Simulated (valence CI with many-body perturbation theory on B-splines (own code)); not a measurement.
Which ion has this spectrum?

A relativistic CI+MBPT calculation for an atom or ion with 5 electrons gives these levels (Ry):

```csv
J,Parity,E,g
1/2,odd,0.0,0.56
1/2,even,35.2,1.92
3/2,odd,480.7,1.26
3/2,even,505.3,1.58
5/2,even,508.3,1.25
3/2,even,517.5,0.94
1/2,even,517.7,1.28
3/2,odd,553.1,1.27
5/2,even,987.7,1.39
1/2,even,1000.4,1.89
3/2,even,1000.5,1.14
3/2,odd,1027.7,1.40
5/2,odd,1028.9,1.12
1/2,odd,1036.1,0.56
```

The energies are calculated, and their last digits are not significant.

(1) Which is it?
A. Md96+
B. Fm95+
C. No97+
D. Es94+

## Answers

(1) A. Md96+, ground level (2s^2 2p1/2) J=1/2.

Run time: the calculation behind this took 2.4 min of wall time on one thread of Intel Xeon Platinum 8259CL (Skylake/Cascade Lake). The host was shared, so the time is rough.
